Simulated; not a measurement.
# Nudged elastic band run: BH₄NOSSi

Input:

```yaml
crystal:
  periodic: [false, false, false]
  atoms:
    - { symbol: "N", position_ang: [0.382304, 1.139427, 1.22897] }
    - { symbol: Si, position_ang: [0.121025, -0.174819, 0.18434] }
    - { symbol: S, position_ang: [2.071244, -0.805638, -0.403625] }
    - { symbol: B, position_ang: [-1.532111, -0.798812, -0.512004] }
    - { symbol: O, position_ang: [-0.869652, 0.07529, -1.286855] }
    - { symbol: H, position_ang: [1.169511, 1.770046, 1.130145] }
    - { symbol: H, position_ang: [-0.318293, 1.466143, 1.881914] }
    - { symbol: H, position_ang: [1.649583, -1.355877, -1.56284] }
    - { symbol: H, position_ang: [-2.58511, -1.362061, -0.677144] }
magnetization:
  spin_polarized: true
basis:
  gaussian: { orbitals: def2-SVP }
hamiltonian:
  xc: pbe0
  dispersion: d4
neb:
  order_check: false
  images: 7
  f_tol: 0.05
  max_iterations: 60
  final_atoms:
    - { symbol: "N", position_ang: [0.40509999, 1.21789413, 1.32642673] }
    - { symbol: Si, position_ang: [0.32684896, -0.31921966, 0.51284655] }
    - { symbol: S, position_ang: [1.72651637, -0.54500166, -1.1584603] }
    - { symbol: B, position_ang: [-1.26669344, -0.48190019, -0.54034295] }
    - { symbol: O, position_ang: [-2.35959994, -1.06595583, -0.94681145] }
    - { symbol: H, position_ang: [0.66484667, 2.0620626, 0.82617371] }
    - { symbol: H, position_ang: [0.80393861, 1.22336239, 2.25845864] }
    - { symbol: H, position_ang: [2.56004273, -1.41759457, -0.54671242] }
    - { symbol: H, position_ang: [-2.77249895, -0.71994822, -1.74867752] }
  initial_path:
    images:
      - { positions_ang: [[0.382304, 1.139427, 1.22897], [0.121025, -0.174819, 0.18434], [2.071244, -0.805638, -0.403625], [-1.532111, -0.798812, -0.512004], [-0.869652, 0.07529, -1.286855], [1.169511, 1.770046, 1.130145], [-0.318293, 1.466143, 1.881914], [1.649583, -1.355877, -1.56284], [-2.58511, -1.362061, -0.677144]] }
      - { positions_ang: [[0.36712557, 1.21843779, 1.17814304], [0.13997285, -0.14666549, 0.17011434], [2.02772178, -0.74193017, -0.56551826], [-1.5117347, -0.86083677, -0.38312463], [-0.93044596, 0.05045056, -1.19707236], [1.16532796, 1.7027979, 1.23787349], [-0.36033832, 1.46890984, 1.84024896], [1.61177209, -1.47418363, -1.49727579], [-2.42090027, -1.26328103, -0.80048778]] }
      - { positions_ang: [[0.35194714, 1.29744857, 1.12731607], [0.15892069, -0.11851198, 0.15588868], [1.98419957, -0.67822233, -0.72741152], [-1.4913584, -0.92286155, -0.25424527], [-0.99123993, 0.02561112, -1.10728972], [1.16114492, 1.6355498, 1.34560198], [-0.40238365, 1.47167668, 1.79858393], [1.57396118, -1.59249027, -1.43171159], [-2.25669054, -1.16450106, -0.92383156]] }
      - { positions_ang: [[0.33676872, 1.37645936, 1.07648911], [0.17786854, -0.09035847, 0.14166302], [1.94067735, -0.6145145, -0.88930478], [-1.4709821, -0.98488632, -0.1253659], [-1.05203389, 0.00077169, -1.01750709], [1.15696188, 1.56830171, 1.45333047], [-0.44442897, 1.47444352, 1.75691889], [1.53615027, -1.7107969, -1.36614738], [-2.09248081, -1.06572109, -1.04717534]] }
      - { positions_ang: [[0.32159029, 1.45547015, 1.02566214], [0.19681639, -0.06220496, 0.12743737], [1.89715514, -0.55080667, -1.05119804], [-1.4506058, -1.04691109, 0.00351347], [-1.11282785, -0.02406775, -0.92772445], [1.15277884, 1.50105361, 1.56105896], [-0.48647429, 1.47721036, 1.71525386], [1.49833936, -1.82910354, -1.30058318], [-1.92827108, -0.96694111, -1.17051912]] }
      - { positions_ang: [[0.34246771, 1.39607614, 1.10085329], [0.22932453, -0.12645864, 0.22378966], [1.85449545, -0.54935541, -1.07801361], [-1.40462771, -0.90565837, -0.13245064], [-1.42452087, -0.28453977, -0.9324962], [1.0307958, 1.64130586, 1.37733765], [-0.16387107, 1.41374837, 1.85105505], [1.76376521, -1.7262263, -1.11211549], [-2.13932805, -0.90519289, -1.31505872]] }
      - { positions_ang: [[0.36334514, 1.33668214, 1.17604443], [0.26183267, -0.19071231, 0.32014196], [1.81183575, -0.54790416, -1.10482917], [-1.35864962, -0.76440564, -0.26841474], [-1.73621389, -0.54501179, -0.93726795], [0.90881276, 1.78155811, 1.19361634], [0.15873216, 1.35028638, 1.98685625], [2.02919105, -1.62334906, -0.9236478], [-2.35038501, -0.84344467, -1.45959832]] }
      - { positions_ang: [[0.38422256, 1.27728814, 1.25123558], [0.29434081, -0.25496598, 0.41649425], [1.76917606, -0.54645291, -1.13164474], [-1.31267153, -0.62315292, -0.40437884], [-2.04790692, -0.80548381, -0.9420397], [0.78682971, 1.92181036, 1.00989503], [0.48133538, 1.28682439, 2.12265744], [2.29461689, -1.52047181, -0.73518011], [-2.56144198, -0.78169644, -1.60413792]] }
      - { positions_ang: [[0.40509999, 1.21789413, 1.32642673], [0.32684896, -0.31921966, 0.51284655], [1.72651637, -0.54500166, -1.1584603], [-1.26669344, -0.48190019, -0.54034295], [-2.35959994, -1.06595583, -0.94681145], [0.66484667, 2.0620626, 0.82617371], [0.80393861, 1.22336239, 2.25845864], [2.56004273, -1.41759457, -0.54671242], [-2.77249895, -0.71994822, -1.74867752]] }
```

Run as:

```bash
$ dft run input.yaml --threads 2 --pin off --max-ram 3072MiB --backend cpu --events-out ev --progress --plain --runs-dir out
```

Output, in part (warnings, iteration lines, the closing report on the highest movable image, with atoms numbered from 0):

```
NEB end point (image 0): max|allowed force component| = 1.622e-2 eV/Å (the criterion of neb.relax_end_points is 1.000e-2)
NEB end point (image 8): max|allowed force component| = 7.546e-3 eV/Å (the criterion of neb.relax_end_points is 1.000e-2)
NEB iter   1: max|band force component| = 1.341e2 eV/Å  barrier→ = 35.6343 eV  barrier← = 33.9587 eV  Δτ_max = 0.2000 Å  (479 SCF iters)
NEB iter   2: max|band force component| = 4.855e1 eV/Å  barrier→ = 11.6442 eV  barrier← = 9.9686 eV  Δτ_max = 0.1970 Å  (280 SCF iters)
NEB iter   3: max|band force component| = 2.485e1 eV/Å  barrier→ = 6.2038 eV  barrier← = 4.5282 eV  Δτ_max = 0.2000 Å  (272 SCF iters)
NEB iter   4: max|band force component| = 1.132e1 eV/Å  barrier→ = 3.7264 eV  barrier← = 2.0508 eV  Δτ_max = 0.1967 Å  (273 SCF iters)
NEB iter   5: max|band force component| = 4.010e0 eV/Å  barrier→ = 4.3407 eV  barrier← = 2.6651 eV  Δτ_max = 0.2000 Å  (288 SCF iters)
NEB iter   6: max|band force component| = 2.341e0 eV/Å  barrier→ = 4.5726 eV  barrier← = 2.8970 eV  Δτ_max = 0.2000 Å  (337 SCF iters)
NEB iter   7: max|band force component| = 3.198e0 eV/Å  barrier→ = 4.2009 eV  barrier← = 2.5253 eV  Δτ_max = 0.1022 Å  (390 SCF iters)
NEB iter   8: max|band force component| = 4.049e0 eV/Å  barrier→ = 3.9343 eV  barrier← = 2.2588 eV  Δτ_max = 0.0503 Å  (390 SCF iters)
NEB iter   9: max|band force component| = 2.651e0 eV/Å  barrier→ = 3.7928 eV  barrier← = 2.1172 eV  Δτ_max = 0.1009 Å  (291 SCF iters)
NEB iter  10: max|band force component| = 1.707e0 eV/Å  barrier→ = 3.5501 eV  barrier← = 1.8745 eV  Δτ_max = 0.1006 Å  (287 SCF iters)
NEB iter  11: max|band force component| = 2.516e0 eV/Å  barrier→ = 3.3266 eV  barrier← = 1.6510 eV  Δτ_max = 0.1057 Å  (400 SCF iters)
NEB iter  12: max|band force component| = 1.420e0 eV/Å  barrier→ = 3.1168 eV  barrier← = 1.4412 eV  Δτ_max = 0.1014 Å  (306 SCF iters)
NEB iter  13: max|band force component| = 7.806e-1 eV/Å  barrier→ = 2.8213 eV  barrier← = 1.1457 eV  Δτ_max = 0.1013 Å  (373 SCF iters)
NEB iter  14: max|band force component| = 7.373e-1 eV/Å  barrier→ = 2.7583 eV  barrier← = 1.0827 eV  Δτ_max = 0.1030 Å  (324 SCF iters)
NEB iter  15: max|band force component| = 8.449e-1 eV/Å  barrier→ = 2.7042 eV  barrier← = 1.0287 eV  Δτ_max = 0.0504 Å  (317 SCF iters)
NEB iter  16: max|band force component| = 7.072e-1 eV/Å  barrier→ = 2.7055 eV  barrier← = 1.0300 eV  Δτ_max = 0.0502 Å  (309 SCF iters)
NEB iter  17: max|band force component| = 2.518e0 eV/Å  barrier→ = 2.7233 eV  barrier← = 1.0477 eV  CI = image 3  Δτ_max = 0.0504 Å  (348 SCF iters)
NEB iter  18: max|band force component| = 2.394e0 eV/Å  barrier→ = 2.7768 eV  barrier← = 1.1012 eV  CI = image 3  Δτ_max = 0.0499 Å  (573 SCF iters)
NEB iter  19: max|band force component| = 1.965e0 eV/Å  barrier→ = 3.0197 eV  barrier← = 1.3441 eV  CI = image 3  Δτ_max = 0.1009 Å  (436 SCF iters)
NEB iter  20: max|band force component| = 1.756e0 eV/Å  barrier→ = 3.2240 eV  barrier← = 1.5484 eV  CI = image 3  Δτ_max = 0.2000 Å  (322 SCF iters)
NEB iter  21: max|band force component| = 1.714e0 eV/Å  barrier→ = 3.3013 eV  barrier← = 1.6257 eV  CI = image 3  Δτ_max = 0.1980 Å  (373 SCF iters)
NEB iter  22: max|band force component| = 1.369e0 eV/Å  barrier→ = 3.3334 eV  barrier← = 1.6578 eV  CI = image 3  Δτ_max = 0.1022 Å  (371 SCF iters)
NEB iter  23: max|band force component| = 1.274e0 eV/Å  barrier→ = 3.3530 eV  barrier← = 1.6774 eV  CI = image 3  Δτ_max = 0.1981 Å  (328 SCF iters)
NEB iter  24: max|band force component| = 8.510e-1 eV/Å  barrier→ = 3.4050 eV  barrier← = 1.7294 eV  CI = image 3  Δτ_max = 0.1962 Å  (390 SCF iters)
NEB iter  25: max|band force component| = 5.970e-1 eV/Å  barrier→ = 3.3640 eV  barrier← = 1.6884 eV  CI = image 3  Δτ_max = 0.1970 Å  (345 SCF iters)
NEB iter  26: max|band force component| = 3.348e-1 eV/Å  barrier→ = 3.2975 eV  barrier← = 1.6219 eV  CI = image 3  Δτ_max = 0.2000 Å  (400 SCF iters)
NEB iter  27: max|band force component| = 1.212e0 eV/Å  barrier→ = 3.2670 eV  barrier← = 1.5914 eV  CI = image 3  Δτ_max = 0.1010 Å  (445 SCF iters)
NEB iter  28: max|band force component| = 4.464e-1 eV/Å  barrier→ = 3.2407 eV  barrier← = 1.5651 eV  CI = image 3  Δτ_max = 0.2000 Å  (381 SCF iters)
NEB iter  29: max|band force component| = 7.752e-1 eV/Å  barrier→ = 3.2032 eV  barrier← = 1.5276 eV  CI = image 3  Δτ_max = 0.1015 Å  (439 SCF iters)
NEB iter  30: max|band force component| = 7.135e-1 eV/Å  barrier→ = 3.1884 eV  barrier← = 1.5128 eV  CI = image 3  Δτ_max = 0.1008 Å  (338 SCF iters)
NEB iter  31: max|band force component| = 6.044e-1 eV/Å  barrier→ = 3.1768 eV  barrier← = 1.5012 eV  CI = image 3  Δτ_max = 0.0997 Å  (334 SCF iters)
NEB iter  32: max|band force component| = 3.588e-1 eV/Å  barrier→ = 3.1648 eV  barrier← = 1.4892 eV  CI = image 3  Δτ_max = 0.0987 Å  (331 SCF iters)
NEB iter  33: max|band force component| = 3.350e-1 eV/Å  barrier→ = 3.1597 eV  barrier← = 1.4841 eV  CI = image 3  Δτ_max = 0.1020 Å  (323 SCF iters)
NEB iter  34: max|band force component| = 8.491e-1 eV/Å  barrier→ = 3.1544 eV  barrier← = 1.4788 eV  CI = image 3  Δτ_max = 0.0502 Å  (319 SCF iters)
NEB iter  35: max|band force component| = 4.094e-1 eV/Å  barrier→ = 3.1503 eV  barrier← = 1.4747 eV  CI = image 3  Δτ_max = 0.0504 Å  (336 SCF iters)
NEB iter  36: max|band force component| = 2.829e-1 eV/Å  barrier→ = 3.1470 eV  barrier← = 1.4715 eV  CI = image 3  Δτ_max = 0.0501 Å  (327 SCF iters)
NEB iter  37: max|band force component| = 2.142e-1 eV/Å  barrier→ = 3.1443 eV  barrier← = 1.4687 eV  CI = image 3  Δτ_max = 0.0503 Å  (331 SCF iters)
NEB iter  38: max|band force component| = 1.508e-1 eV/Å  barrier→ = 3.1420 eV  barrier← = 1.4664 eV  CI = image 3  Δτ_max = 0.0501 Å  (327 SCF iters)
NEB iter  39: max|band force component| = 1.660e-1 eV/Å  barrier→ = 3.1399 eV  barrier← = 1.4643 eV  CI = image 3  Δτ_max = 0.0251 Å  (319 SCF iters)
NEB iter  40: max|band force component| = 1.694e-1 eV/Å  barrier→ = 3.1389 eV  barrier← = 1.4633 eV  CI = image 3  Δτ_max = 0.0125 Å  (315 SCF iters)
NEB iter  41: max|band force component| = 1.006e-1 eV/Å  barrier→ = 3.1383 eV  barrier← = 1.4627 eV  CI = image 3  Δτ_max = 0.0251 Å  (320 SCF iters)
NEB iter  42: max|band force component| = 2.481e-1 eV/Å  barrier→ = 3.1373 eV  barrier← = 1.4617 eV  CI = image 3  Δτ_max = 0.0125 Å  (325 SCF iters)
NEB iter  43: max|band force component| = 1.079e-1 eV/Å  barrier→ = 3.1367 eV  barrier← = 1.4611 eV  CI = image 3  Δτ_max = 0.0250 Å  (306 SCF iters)
NEB iter  44: max|band force component| = 2.329e-1 eV/Å  barrier→ = 3.1356 eV  barrier← = 1.4600 eV  CI = image 3  Δτ_max = 0.0125 Å  (329 SCF iters)
NEB iter  45: max|band force component| = 5.902e-2 eV/Å  barrier→ = 3.1350 eV  barrier← = 1.4595 eV  CI = image 3  Δτ_max = 0.0251 Å  (300 SCF iters)
NEB iter  46: max|band force component| = 8.027e-2 eV/Å  barrier→ = 3.1339 eV  barrier← = 1.4583 eV  CI = image 3  Δτ_max = 0.0125 Å  (318 SCF iters)
NEB iter  47: max|band force component| = 7.393e-2 eV/Å  barrier→ = 3.1333 eV  barrier← = 1.4577 eV  CI = image 3  Δτ_max = 0.0125 Å  (283 SCF iters)
NEB iter  48: max|band force component| = 6.364e-2 eV/Å  barrier→ = 3.1327 eV  barrier← = 1.4571 eV  CI = image 3  Δτ_max = 0.0251 Å  (286 SCF iters)
NEB iter  49: max|band force component| = 6.619e-2 eV/Å  barrier→ = 3.1314 eV  barrier← = 1.4558 eV  CI = image 3  Δτ_max = 0.0125 Å  (320 SCF iters)
NEB iter  50: max|band force component| = 4.313e-2 eV/Å  barrier→ = 3.1307 eV  barrier← = 1.4551 eV  CI = image 3  Δτ_max = 0.0000 Å  (685 SCF iters)
Total energy: -22969.54785310 eV, -844.1153142827 hartree
Atom 0 at     0.408538     1.026559     1.342624 Å, force    -0.018380    -0.005895     0.026190 eV/Å
Atom 1 at     0.366311    -0.428701     0.423219 Å, force    -0.019117     0.014653    -0.016520 eV/Å
Atom 2 at     1.818044    -0.124377    -1.162509 Å, force    -0.014051    -0.005104    -0.019660 eV/Å
Atom 3 at    -1.372047    -0.685129    -0.597309 Å, force     0.036825    -0.026353     0.024460 eV/Å
Atom 4 at    -2.414245    -1.347608    -0.935756 Å, force    -0.034212    -0.006538     0.002066 eV/Å
Atom 5 at     1.030221     1.799860     1.136381 Å, force     0.005102    -0.004926    -0.019411 eV/Å
Atom 6 at    -0.147867     1.168704     2.176939 Å, force     0.007103     0.000897     0.004355 eV/Å
Atom 7 at     2.554489    -1.207824    -0.834068 Å, force     0.013446     0.008216     0.011518 eV/Å
Atom 8 at    -2.154944    -0.247785    -1.566621 Å, force     0.023284     0.025050    -0.013000 eV/Å
Dipole moment:     0.070938     0.290685     0.327980 e Å
```

The forces met the threshold. Neighbouring images differ by up to 2.6 eV, so the band resolves the path poorly. A vibrational analysis at the climbing image gives 2 clearly imaginary modes (1773i, 75i cm⁻¹): a point of higher order, so a lower path passes nearby.

Final band (atoms are numbered from 1 in the order of the input):

| image | path coordinate (Å) | energy (eV) | Si2–O5 (Å) | B4–H9 (Å) | O5–H9 (Å) |
| --- | --- | --- | --- | --- | --- |
| 0 | 0.00 | 0.00 | 1.79 | 1.21 | 2.32 |
| 1 | 2.20 | 0.41 | 2.81 | 1.21 | 2.32 |
| 2 | 4.41 | 0.54 | 3.80 | 1.18 | 2.38 |
| 3 | 6.61 | 3.13 | 3.23 | 1.32 | 1.29 |
| 4 | 7.01 | 2.19 | 3.20 | 1.62 | 0.99 |
| 5 | 7.41 | 1.81 | 3.17 | 1.84 | 0.97 |
| 6 | 7.81 | 1.71 | 3.14 | 1.93 | 0.97 |
| 7 | 8.21 | 1.69 | 3.14 | 1.94 | 0.97 |
| 8 | 8.61 | 1.68 | 3.15 | 1.95 | 0.97 |

The run took 17 min on 2 threads of AMD EPYC 9R14 (Zen 4), on a shared host, peak memory 0.39 GiB.
